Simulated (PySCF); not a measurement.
This PySCF input asks for the NMR shieldings of C$_{5}$H$_{13}$AsBN; the geometry comes from GFN2-xTB.

```python
import basis_set_exchange as bse
import numpy as np
from pyscf import gto, dft
from pyscf.prop import nmr

atoms = """
C     2.523421    0.519049   -0.973697
C     2.614617   -0.423454    0.227338
C     1.296197   -0.900040    0.602532
C     0.192062   -1.287322    0.898412
B    -1.207107   -1.735787    1.276645
N    -2.004243   -0.852447    1.986617
As   -1.043622    1.869267    0.091646
C    -1.548017    0.788264   -1.469117
H     1.870226    1.362275   -0.739259
H     2.114188   -0.006192   -1.834678
H     3.508934    0.899667   -1.234275
H     3.256762   -1.276564   -0.014203
H     3.054125    0.105851    1.078511
H    -1.629860   -2.786434    0.965488
H    -2.942417   -1.052826    2.289258
H    -1.664631    0.044185    2.302028
H    -2.460918    2.157070    0.508710
H    -1.044754    3.172512   -0.667294
H    -2.388693    1.220249   -2.008209
H    -0.698406    0.710177   -2.145715
H    -1.806785   -0.216907   -1.141209
"""
names = dict.fromkeys(["C", "B", "N", "As", "H"], "pcSseg-1")
basis = {el: gto.basis.parse(bse.get_basis(n, elements=[el], fmt="nwchem")) for el, n in names.items()}
mol = gto.M(atom=atoms, basis=basis, charge=0, verbose=0)
mf = dft.RKS(mol, xc="PBE0")
mf.grids.level = 2
mf.grids.alignment = dft.numint.BLKSIZE   # the property module wants whole blocks of grid points
mf.conv_tol = 1e-9
mf.kernel()

calc = nmr.RKS(mf)   # GIAO
C = mf.mo_coeff
Co = C[:, mf.mo_occ > 0]
resp = mf.gen_response(singlet=True, hermi=2)
def vind(x):   # induced exchange potential for any number of trial vectors
    d = np.einsum("pi,xij,qj->xpq", C, 2 * x.reshape(-1, C.shape[1], Co.shape[1]), Co, optimize=True)
    return np.einsum("xpq,pi,qj->xij", resp(d - d.transpose(0, 2, 1)), C, Co, optimize=True).ravel()
mo1, _ = nmr.rhf.solve_mo1(calc, with_cphf=vind)
sigma = calc.kernel(mo1)
for i, s in enumerate(sigma):   # ppm
    print("%2d %-2s %9.2f" % (i, mol.atom_pure_symbol(i), np.trace(s) / 3))
```

**Question.** What are the results?

**Answer.** 
```
 0 C     171.57
 1 C     169.67
 2 C      66.53
 3 C      92.37
 4 B      72.94
 5 N     143.65
 6 As   1764.78
 7 C     187.42
 8 H      30.11
 9 H      30.53
10 H      30.65
11 H      29.22
12 H      29.22
13 H      27.16
14 H      27.46
15 H      26.95
16 H      28.86
17 H      28.78
18 H      30.18
19 H      31.09
20 H      30.91
```

These numbers come from an equivalent density-fitted implementation of the same equations, which agrees with the script to about 0.01 ppm for H and up to a few tenths of a ppm for heavy atoms, so last digits may differ.

Relativistic effects, spin–orbit coupling among them, are left out; they matter for As and for the light atoms bonded to it.

Size and cost of the density-fitted run: 225 basis functions, 53 s wall time on 1 thread of an Arm Neoverse V1, shared host; peak memory 1.1 GiB.
